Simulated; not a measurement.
Results of a calculation; reference values are marked as such.
All-electron atom: Hs in [Rn] 5f14 6d6 7s2. Code: a radial shooting solver on a logarithmic mesh with Libxc functionals. Model: scalar-relativistic Kohn-Sham, LDA (Slater exchange, Perdew-Wang correlation), spin-polarised, spherical densities, point nucleus; open shells are filled with parallel spins first (spin-orbit coupling, left out, can overturn this in heavy ions); hard spherical wall at 3 bohr.

Normalised radial functions P(r) = r R(r), r in bohr:

```
   r/bohr * 6p down, o 5f up, + 7s up (the largest magnitude, 1.22, reaches the edge; | marks zero, & curves that meet)
0.0007021                             &+
0.0008109                             &+
 0.000929                             & +
 0.001064                             & +
 0.001229                             & +
 0.001408                             & +
 0.001626                             & +
 0.001863                             & +
 0.002152                             & +
 0.002465                             & +
 0.002825                             o*+
 0.003262                             o*+
 0.003737                             o*+
 0.004316                             o*+
 0.004945                             o*+
 0.005665                             o*+
 0.006543                             o &
 0.007496                             o+*
 0.008657                             o+*
 0.009918                             &  *
  0.01136                             &  *
  0.01312                            +o   *
  0.01503                            +o   *
  0.01736                           + o   *
  0.01989                          +  o    *
  0.02297                          +  o    *
  0.02632                          +  o    *
  0.03016                          +  o   *
  0.03483                          +  |o *
   0.0399                           + |o*
  0.04608                             &o
  0.05279                            *|+o
  0.06048                          *  |  &
  0.06985                        *    |   &
  0.08003                       *     |   + o
  0.09242                       *     |   +   o
   0.1059                        *    |  +      o
   0.1223                           * +           o
   0.1401                           + |*            o
   0.1605                        +    |    *         o
   0.1854                       +     |       *      o
   0.2124                        +    |        *    o
   0.2453                           + |      *   o
    0.281                             |+ *  o
   0.3219                           * o    +
   0.3718                     &       |       +
    0.426              o  *           |       +
   0.4919        o        *           |   +
   0.5636    o                *      +|
   0.6457  o                   +     *|
   0.7457   o              +          |       *
   0.8544     o           +           |              *
   0.9867         o          +        |                    *
     1.13             o            +  |                      *
    1.306                 o           |    +                *
    1.496                    o        |            +     *
    1.714                       o     |              *   +
    1.979                         o   |          *          +
    2.267                           o |      *           +
    2.619                            o|  *        +
        3                             &
```

6p down: eigenvalue -27.908 eV, 4 radial nodes at r = 0.0478, 0.135, 0.304, 0.659 bohr, <r> = 1.30 bohr, 90 % of the charge inside 1.87 bohr. 5f up: eigenvalue -22.519 eV, 1 radial node at r = 0.321 bohr, <r> = 0.813 bohr, 90 % of the charge inside 1.25 bohr. 7s up: eigenvalue 18.651 eV, 6 radial nodes at r = 0.0110, 0.0477, 0.124, 0.268, 0.548, 1.20 bohr, <r> = 1.87 bohr, 90 % of the charge inside 2.46 bohr.

Timing: the run behind this took 0.29 s on one thread (processor not recorded).
